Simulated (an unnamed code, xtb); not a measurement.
## Isomers of C4H7F3N+ in order of energy

5 gas-phase structures of C4H7F3N+, from a drawn sample of its isomers (lower ones may exist). Each was relaxed with GFN2-xTB; where two conformers were screened, the lower at r2SCAN-D4/def2-SVP is listed:

A. `C=[N+](C)CC(F)(F)F`, a singlet
B. `C[NH2+]CC(F)=C(F)F`, a singlet
C. `FC(F)(F)[C@@H]1CC[NH2+]1`, a singlet
D. `FC(F)[C@@H]1[NH2+]C[C@@H]1F`, a singlet
E. `FC(F)(F)C1C[NH2+]C1`, a singlet

**Question.** Make a reasoned guess at their ranking by r2SCAN-D4/def2-SVP single-point energy.

**Answer.** Calculated order at r2SCAN-D4/def2-SVP: E (0.0), C (3.0), A (3.8), D (19.5), B (23.6) kcal/mol. Less than 1 kcal/mol parts C and A, so the order within that pair means little.

Energies above the lowest of each column, in kcal/mol; the last columns are at B3LYP/def2-SVP geometries and were run for some of them only (a dash: not run or not comparable):

```json
{"structure": "E", "GFN2-xTB": "0.0", "HF/STO-3G": "0.0", "r2SCAN-D4/def2-SVP": "0.0", "B3LYP/def2-SVP": "0.0", "CCSD(T)/def2-SVP + ΔMP2/def2-TZVPP": "0.0"}
{"structure": "C", "GFN2-xTB": "4.0", "HF/STO-3G": "0.5", "r2SCAN-D4/def2-SVP": "3.0", "B3LYP/def2-SVP": "2.3", "CCSD(T)/def2-SVP + ΔMP2/def2-TZVPP": "3.1"}
{"structure": "A", "GFN2-xTB": "0.4", "HF/STO-3G": "22.9", "r2SCAN-D4/def2-SVP": "3.8", "B3LYP/def2-SVP": "0.6", "CCSD(T)/def2-SVP + ΔMP2/def2-TZVPP": "2.8"}
{"structure": "D", "GFN2-xTB": "11.5", "HF/STO-3G": "13.3", "r2SCAN-D4/def2-SVP": "19.5", "B3LYP/def2-SVP": "17.0", "CCSD(T)/def2-SVP + ΔMP2/def2-TZVPP": "–"}
{"structure": "B", "GFN2-xTB": "19.3", "HF/STO-3G": "29.1", "r2SCAN-D4/def2-SVP": "23.6", "B3LYP/def2-SVP": "–", "CCSD(T)/def2-SVP + ΔMP2/def2-TZVPP": "–"}
```

Every level run on E puts it lowest or level with the lowest. CCSD(T)/def2-SVP + ΔMP2/def2-TZVPP orders those it was run on as E (0.0), A (2.8), C (3.1) kcal/mol. Less than 1 kcal/mol parts A and C, so the order within that pair means little. Flexible structures stand in one conformer each, not always the lowest. Frequencies (GFN2-xTB) were run for A, C, E alone. ΔMP2 is the change of the MP2 energy from the smaller to the larger basis.

Over these structures GFN2-xTB departs from r2SCAN-D4/def2-SVP by 2.7 kcal/mol on average once a common shift is removed. The r2SCAN-D4/def2-SVP energy: about 1.7 s on a shared host (unnamed code).

Hardware for the timed runs behind this: 4 threads of Arm Neoverse V2. The machines were shared, and the unnamed code was a development build.
